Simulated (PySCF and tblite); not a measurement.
Values are calculated unless marked as measured or tabulated.
5 constitutional isomers of C5H3N3O:

| isomer | SMILES |
| --- | --- |
| A | [CH3:1][O:2][C:3]([C:4]#[N:5])([C:6]#[N:7])[C:8]#[N:9] |
| B | [N:1]#[C:2][C:3]([C:4]#[N:5])([C:6]#[N:7])[CH2:8][OH:9] |
| C | [CH:1]#[C:2][c:3]1[n:4][c:5]([N:6]=[CH2:7])[n:8][o:9]1 |
| D | [CH:1]#[C:2][c:3]1[n:4][o:5][c:6]([N:7]=[CH2:8])[n:9]1 |
| E | [O:1]=[CH:2][C:3]#[C:4][c:5]1[n:6][n:7][cH:8][nH:9]1 |

Each isomer is a Boltzmann average at 298.15 K over at most 4 conformers: GFN2-xTB geometries, energies B3LYP/def2-SVP (IEF-PCM, tetrahydrofuran) (D3(BJ) added where defined), GIAO shieldings WP04/pcSseg-1 (IEF-PCM, tetrahydrofuran), GFN2-xTB thermal terms. Programs: PySCF with density fitting and tblite.

Task: What shifts does each isomer give (ppm; of two unlike H on one atom, a is the less shielded)?

Result: 
A: ¹H (against TMS): 4.05 (H1, 3H). ¹³C (against TMS): 109.8 (C4/C6/C8), 61.2 (C1), 59.7 (C3).

B: ¹H (against TMS): 4.84 (H8, 2H). ¹³C (against TMS): 111.4 (C2/C4/C6), 76.4 (C8), 31.1 (C3).

C: ¹H (against TMS): 8.12 (H7a, 1H), 7.96 (H7b, 1H), 3.73 (H1, 1H). ¹³C (against TMS): 182.8 (C5), 173.2 (C7), 172.1 (C3), 96.7 (C1), 67.6 (C2).

D: ¹H (against TMS): 8.24 (H8a, 1H), 7.96 (H8b, 1H), 3.42 (H1, 1H). ¹³C (against TMS): 188.1 (C6), 175.3 (C8), 165.0 (C3), 92.5 (C1), 69.4 (C2).

E: ¹H (against TMS): 9.40 (H2, 1H), 8.41 (H8, 1H). ¹³C (against TMS): 182.1 (C2), 150.4 (C8), 144.4 (C5), 99.6 (C3), 88.6 (C4). H not on carbon is left out.

Shifts are unscaled: against experiment ¹³C can be off by 15 ppm or more and ¹H by 0.8 ppm. The search found a single conformer for at least one isomer; other rotamers may be missing.

Run time: the calculation behind this (12 atoms in its input) took 4 min on one thread of Arm Neoverse V2, with a peak memory of 1 GiB. The host was shared, so the time is rough.
